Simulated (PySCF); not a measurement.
Isomers of C6H11ClSi.

All values: PBE0/pcSseg-1 (PySCF) at GFN2-xTB geometries, gas phase, one conformer each.

Question: Rank by LUMO energy, lowest first.
A. `[CH2:1]=[C:2]1[CH2:3][C@@H:4]([CH3:5])[CH2:6][Si@@H:7]1[Cl:8]` with C1–C2–C3–C4 -146°, C2–C3–C4–C5 -170°, C3–C4–C6–Si7 39°, C4–C6–Si7–Cl8 98°
B. `[CH3:1][CH2:2][CH2:3][C:4]1=[CH:5][SiH2:6][C@H:7]1[Cl:8]` with C1–C2–C3–C4 -64°, C2–C3–C4–C5 118°
C. `[CH3:1][C:2]1=[CH:3][SiH2:4][C@@H:5]1[CH2:6][CH2:7][Cl:8]` with Si4–C5–C6–C7 81°, C5–C6–C7–Cl8 -58°
D. `[CH2:1]=[C:2]=[C:3]([CH3:4])[Si@@H:5]([Cl:6])[CH2:7][CH3:8]` with C2–C3–Si5–Cl6 -119°, C3–Si5–C7–C8 66°
E. `[CH3:1][C:2]#[C:3][CH2:4][Si@H:5]([CH3:6])[CH2:7][Cl:8]` with C3–C4–Si5–C6 60°, C4–Si5–C7–Cl8 -178°

Answer: A (-0.58 eV), B (-0.42 eV), D (-0.23 eV), C (0.21 eV), E (0.62 eV).

Question: Rank by dipole moment, lowest first.
A. `[CH2:1]=[C:2]=[C:3]([CH3:4])[Si@@H:5]([Cl:6])[CH2:7][CH3:8]` with C2–C3–Si5–Cl6 -119°, C3–Si5–C7–C8 66°
B. `[CH3:1][CH2:2][CH2:3][C:4]1=[CH:5][SiH2:6][C@H:7]1[Cl:8]` with C1–C2–C3–C4 -64°, C2–C3–C4–C5 118°
C. `[CH2:1]=[C:2]([CH3:3])[Si@H:4]([Cl:5])/[CH:6]=[CH:7]\[CH3:8]` with C1–C2–Si4–Cl5 118°, C2–Si4–C6–C7 -68°

Answer: A (1.86 D), B (2.16 D), C (2.61 D).

Question: Rank by HOMO energy, lowest first.
A. `[CH3:1][CH2:2][CH2:3][C:4]1=[CH:5][SiH2:6][C@H:7]1[Cl:8]` with C1–C2–C3–C4 -64°, C2–C3–C4–C5 118°
B. `[CH3:1][C:2]#[C:3][CH2:4][Si@H:5]([CH3:6])[CH2:7][Cl:8]` with C3–C4–Si5–C6 60°, C4–Si5–C7–Cl8 -178°
C. `[CH2:1]=[C:2]([CH3:3])[Si@H:4]([Cl:5])/[CH:6]=[CH:7]\[CH3:8]` with C1–C2–Si4–Cl5 118°, C2–Si4–C6–C7 -68°
D. `[CH3:1][C:2]1=[CH:3][SiH2:4][C@@H:5]1[CH2:6][CH2:7][Cl:8]` with Si4–C5–C6–C7 81°, C5–C6–C7–Cl8 -58°

Answer: C (-7.69 eV), A (-7.54 eV), D (-7.21 eV), B (-7.05 eV).

All values together:

```json
{"SMILES": "C=C=C(C)[Si@@H](Cl)CC", "μ (D)": "1.86", "HOMO (eV)": "-7.50", "LUMO (eV)": "-0.23", "lowest IAO charge (e)": "-0.540 (C)", "highest IAO charge (e)": "+0.941 (Si)", "lowest Hirshfeld charge (e)": "-0.158 (C)", "highest Hirshfeld charge (e)": "+0.367 (Si)"}
{"SMILES": "C=C(C)[Si@H](Cl)/C=C\\C", "μ (D)": "2.61", "HOMO (eV)": "-7.69", "LUMO (eV)": "-0.44", "lowest IAO charge (e)": "-0.464 (C)", "highest IAO charge (e)": "+0.908 (Si)", "lowest Hirshfeld charge (e)": "-0.156 (C)", "highest Hirshfeld charge (e)": "+0.352 (Si)"}
{"SMILES": "CC1=C[SiH2][C@@H]1CCCl", "μ (D)": "2.52", "HOMO (eV)": "-7.21", "LUMO (eV)": "0.21", "lowest IAO charge (e)": "-0.455 (C)", "highest IAO charge (e)": "+0.730 (Si)", "lowest Hirshfeld charge (e)": "-0.166 (C)", "highest Hirshfeld charge (e)": "+0.302 (Si)"}
{"SMILES": "C=C1C[C@@H](C)C[Si@@H]1Cl", "μ (D)": "1.88", "HOMO (eV)": "-7.61", "LUMO (eV)": "-0.58", "lowest IAO charge (e)": "-0.556 (C)", "highest IAO charge (e)": "+0.906 (Si)", "lowest Hirshfeld charge (e)": "-0.165 (C)", "highest Hirshfeld charge (e)": "+0.358 (Si)"}
{"SMILES": "CCCC1=C[SiH2][C@H]1Cl", "μ (D)": "2.16", "HOMO (eV)": "-7.54", "LUMO (eV)": "-0.42", "lowest IAO charge (e)": "-0.435 (C)", "highest IAO charge (e)": "+0.755 (Si)", "lowest Hirshfeld charge (e)": "-0.146 (C)", "highest Hirshfeld charge (e)": "+0.340 (Si)"}
{"SMILES": "C=C1CCCC[Si@@H]1Cl", "μ (D)": "2.19", "HOMO (eV)": "-7.51", "LUMO (eV)": "-0.28", "lowest IAO charge (e)": "-0.551 (C)", "highest IAO charge (e)": "+0.920 (Si)", "lowest Hirshfeld charge (e)": "-0.163 (C)", "highest Hirshfeld charge (e)": "+0.356 (Si)"}
{"SMILES": "CC#CC[Si@H](C)CCl", "μ (D)": "2.22", "HOMO (eV)": "-7.05", "LUMO (eV)": "0.62", "lowest IAO charge (e)": "-0.719 (C)", "highest IAO charge (e)": "+0.946 (Si)", "lowest Hirshfeld charge (e)": "-0.214 (C)", "highest Hirshfeld charge (e)": "+0.379 (Si)"}
```

Conformers: `[CH2:1]=[C:2]=[C:3]([CH3:4])[Si@@H:5]([Cl:6])[CH2:7][CH3:8]` with C2–C3–Si5–Cl6 -119°, C3–Si5–C7–C8 66°; `[CH2:1]=[C:2]([CH3:3])[Si@H:4]([Cl:5])/[CH:6]=[CH:7]\[CH3:8]` with C1–C2–Si4–Cl5 118°, C2–Si4–C6–C7 -68°; `[CH3:1][C:2]1=[CH:3][SiH2:4][C@@H:5]1[CH2:6][CH2:7][Cl:8]` with Si4–C5–C6–C7 81°, C5–C6–C7–Cl8 -58°; `[CH2:1]=[C:2]1[CH2:3][C@@H:4]([CH3:5])[CH2:6][Si@@H:7]1[Cl:8]` with C1–C2–C3–C4 -146°, C2–C3–C4–C5 -170°, C3–C4–C6–Si7 39°, C4–C6–Si7–Cl8 98°; `[CH3:1][CH2:2][CH2:3][C:4]1=[CH:5][SiH2:6][C@H:7]1[Cl:8]` with C1–C2–C3–C4 -64°, C2–C3–C4–C5 118°; `[CH2:1]=[C:2]1[CH2:3][CH2:4][CH2:5][CH2:6][Si@@H:7]1[Cl:8]` with C1–C2–C3–C4 -125°, C2–C3–C4–C5 -68°, C3–C4–C5–C6 71°, C4–C5–C6–Si7 -57°; `[CH3:1][C:2]#[C:3][CH2:4][Si@H:5]([CH3:6])[CH2:7][Cl:8]` with C3–C4–Si5–C6 60°, C4–Si5–C7–Cl8 -178°.

Cost: 7 timed runs behind this (PBE0/pcSseg-1 NMR shielding; inputs of 19 atoms) took 50 to 98 s of wall time each (median 73 s), on one thread of various AMD EPYC, Arm Neoverse and Intel Xeon processors. The hosts were shared with other jobs.
